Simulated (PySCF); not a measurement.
## ThO2: from a saddle point downhill

PySCF 2.14.0, RKS PBE0, Th Stuttgart RSC 1997 with ECP60, O def2-SVP; non-relativistic Hamiltonian with scalar-relativistic core potentials where named; density fitting; no spin-orbit coupling. Relaxed within the symmetry of its start, the geometry (D∞h) is

```xyz
3

Th    0.0000    0.0000    0.0000
O     0.0000    0.0000    1.8855
O     0.0000    0.0000   -1.8855
```

and its lowest harmonic modes are -137, -137, 784, 798 cm⁻¹ (negative: unstable). It was moved along the lowest mode and relaxed again, within the group C2v that the move left.

(1) Where does it end, and how much lower?

(2) How do the contacts change?

No frequency check is given for the end, and other unstable modes may remain.

State: singlet.

Results:

(1) In C2v, 0.374 eV lower, after 9 steps:
```xyz
3

Th    0.0276    0.4884    0.0000
O    -0.0270   -0.4766    1.6231
O    -0.0270   -0.4766   -1.6231
```

(2) 
```
   contact  saddle (Å)  end (Å)
Th1–O2 (O)       1.885    1.889
Th1–O3 (O)       1.885    1.889
```

Run times: 4 timed runs behind this (inputs of 3 atoms) took 14 to 52 s of wall time each, on 2 threads of Intel Xeon Platinum 8375C (Ice Lake). The hosts were shared with other jobs, which can slow a run.
